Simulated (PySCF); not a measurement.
# 29Si chemical shifts

One computed conformer, no solvent model, averaged over atoms made equivalent by symmetry, fast rotation or ring inversion, no relativistic terms. Geometry from GFN2-xTB; shielding tensors at PBE0/pcSseg-1 (GIAO); PySCF 2.14.

Shieldings were converted by a linear fit to measured shifts: 29Si: δ = 279.94 − 0.822σ (rms 8.9 ppm, 72 shifts, 25.8 ppm with the 6 outliers that the fit left out vs TMS, solution or neat liquid). A few per cent of atoms miss by over 2 rms, more outside the fitted compound classes.

Give the 29Si shifts of `N#C[SiH2][Si]([SiH3])([SiH3])Cl`, `[SiH3]Sc1ccncc1`, `COc1c([SiH3])ccp1C`, `CC(=O)/C([SiH3])=C\C(F)(F)F`.

## Answers


```json
{"compound": "[N:1]#[C:2][SiH2:3][Si:4]([SiH3:5])([SiH3:6])[Cl:7]", "environment": "Si4: silicon bonded to Cl, 3 Si", "δ (ppm)": "-18.0"}
{"compound": "[N:1]#[C:2][SiH2:3][Si:4]([SiH3:5])([SiH3:6])[Cl:7]", "environment": "Si3: silicon bonded to C, Si, 2 H", "δ (ppm)": "-90.7"}
{"compound": "[N:1]#[C:2][SiH2:3][Si:4]([SiH3:5])([SiH3:6])[Cl:7]", "environment": "Si5/6: silicon bonded to Si, 3 H (×2)", "δ (ppm)": "-91.4"}
{"compound": "[SiH3]Sc1ccncc1", "environment": "silicon bonded to S, 3 H", "δ (ppm)": "-59.6"}
{"compound": "COc1c([SiH3])ccp1C", "environment": "silicon bonded to C, 3 H", "δ (ppm)": "-77.8"}
{"compound": "CC(=O)/C([SiH3])=C\\C(F)(F)F", "environment": "silicon bonded to C, 3 H", "δ (ppm)": "-57.5"}
```

Timing: 4 timed runs behind this (PBE0/pcSseg-1 NMR shielding; inputs of 15 to 20 atoms) needed 27 s to 2.3 min of wall time each, on one thread of Intel Xeon Platinum 8375C or Intel Xeon at 2.5 GHz (where recorded). Some hosts were shared with other jobs, which can slow a run.
